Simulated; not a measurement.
Consider the germylene formation by 1,1-elimination: `O/C(S)=[CH]\[GeH3]` → `[GeH2]` + `C=C(O)S`.

Computed with an electronic-structure code on PBE0-D4/def2-TZVP structures; ΔE is electronic, products minus reactants. CCSD(T)/CBS is the MP2 limit (def2-TZVPP, def2-QZVPP) plus CCSD(T) − MP2 in def2-TZVPP, frozen cores. DFT in def2-TZVPP. HSE06 is defined as in plane-wave codes. For Ge outer-core shells are correlated without core-valence functions, which leaves a few kJ/mol of doubt a bond. Scalar relativity is left out up to krypton. One conformer a species, not always the lowest.

`O/C(S)=[CH]\[GeH3]`:

```xyz
11

O    -0.942    1.185    0.845
C     0.342    0.833    0.635
S     1.461    1.925    1.436
C     0.774   -0.190   -0.112
Ge   -0.366   -1.360   -1.124
H    -1.515    0.543    0.402
H     0.546    2.458    2.259
H     1.844   -0.357   -0.147
H    -0.119   -1.240   -2.637
H    -1.842   -0.971   -0.853
H    -0.183   -2.827   -0.704
```

`[GeH2]`:

Z-matrix (Å, degrees):
```
Ge
H 1 1.595
H 1 1.594 2 90.6
```

`C=C(O)S`:

```xyz
8

C    -0.521    1.085    0.523
C     0.087   -0.004    0.068
O     1.429   -0.047   -0.116
S    -0.804   -1.493   -0.267
H     0.063    1.939    0.841
H    -1.598    1.132    0.569
H     1.713   -0.967   -0.087
H    -0.367   -1.646   -1.531
```

Q: Is it downhill or uphill in electronic energy at CCSD(T)/CBS, and by how much? (Best estimate.)

A: Computed: Uphill: ΔE = +166.6 kJ/mol.

Q: What do these levels give: B97M-V, HSE06-D4, PBE-QIDH, PBE, revPBE, r2SCANh, BHLYP, MP2/def2-SVP, CCSD/def2-SVP, MP2/def2-TZVPP, SCS-MP2/def2-TZVPP, MP2/CBS(def2)? (Best estimate.)

A: Computed: B97M-V 170.8, HSE06-D4 172.7, PBE-QIDH 186.6, PBE 154.4, revPBE 134.8, r2SCANh 177.6, BHLYP 145.7, MP2/def2-SVP 184.3, CCSD/def2-SVP 154.9, MP2/def2-TZVPP 191.7, SCS-MP2/def2-TZVPP 173.6, MP2/CBS(def2) 186.5 kJ/mol.

Largest T1 diagnostic among the species: 0.013.

In def2-TZVPP, CCSD(T) changes the Hartree–Fock value by +40.4 kJ/mol (the triples alone add +7.0 kJ/mol) and MP2 changes it by +60.3 kJ/mol. The D4 term adds +14.5 kJ/mol with B3LYP and +7.9 kJ/mol with PBE0; it sums over pairs of atoms, weighted by their polarisabilities, and B3LYP, whose exchange is more repulsive, gets the larger term.

B3LYP here is the variant with VWN-RPA as its local correlation; programs differ in this.

Wall-clock times of runs on species here (3 to 11 atoms): CCSD(T)/def2-SVP single point (3 runs), 0.55 to 15 s each; PBE0-D4/def2-TZVPP single point (3 runs), 0.55 to 4.2 s each; B97M-V/def2-TZVPP single point (3 runs), 1.7 to 15 s each; PBE0-D4/def2-TZVP relaxation (3 runs), 2.7 to 48 s each; CCSD(T)/def2-TZVPP single point (3 runs), 1.2 s to 4.9 min each; PBE0-D4/def2-TZVP vibrational analysis (3 runs), 3 s to 4.5 min each. They ran on 2 to 4 threads of Arm Neoverse V1 (where recorded). Some hosts were shared, and the program was a development build.
